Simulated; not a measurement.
Species: U3+. Configuration: [Rn] 5f3. All-electron calculation, non-relativistic Kohn-Sham, SCAN, spin-polarised, spherical densities, point nucleus; open shells are filled with parallel spins first (spin-orbit coupling, left out, can overturn this in heavy ions); meta-GGA in the generalised Kohn-Sham scheme; relativity is left out, which matters for an element this heavy. Program: a radial shooting solver on a logarithmic mesh with Libxc functionals.

Unscreened Slater integrals over Kohn-Sham orbitals (hartree). They are taken over the spin-up orbitals.

integral,value
"F0(5f,5f)",0.71490
"F2(5f,5f)",0.35799
"F4(5f,5f)",0.23388
"F6(5f,5f)",0.17165
"F0(5f,6p)",0.55462
"F2(5f,6p)",0.24149
"G2(5f,6p)",0.14855
"G4(5f,6p)",0.11208
"F0(5f,6s)",0.59649
"G3(5f,6s)",0.15728
"F0(5f,5d)",0.82902
"F2(5f,5d)",0.39797
"F4(5f,5d)",0.25721
"G1(5f,5d)",0.47565
"G3(5f,5d)",0.29419
"G5(5f,5d)",0.20991
"F0(6p,6p)",0.48716
"F2(6p,6p)",0.26863
"F0(6p,6s)",0.51070
"G1(6p,6s)",0.35246
"F0(6p,5d)",0.59534
"F2(6p,5d)",0.19150
"G1(6p,5d)",0.050686
"G3(6p,5d)",0.050478
"F0(6s,6s)",0.53939
"F0(6s,5d)",0.64858
"G2(6s,5d)",0.072570
"F0(5d,5d)",1.0203
"F2(5d,5d)",0.54259
"F4(5d,5d)",0.37003

Derived for the open shells (J is the average intra-shell exchange parameter used in DFT+U). 5f: F4/F2 = 0.653, F6/F2 = 0.479, J = (286 F2 + 195 F4 + 250 F6)/6435 = 0.02967 hartree.

The calculation behind this needed 0.31 s of wall time on one thread of Arm Neoverse V1. The host was shared, so the time is rough.
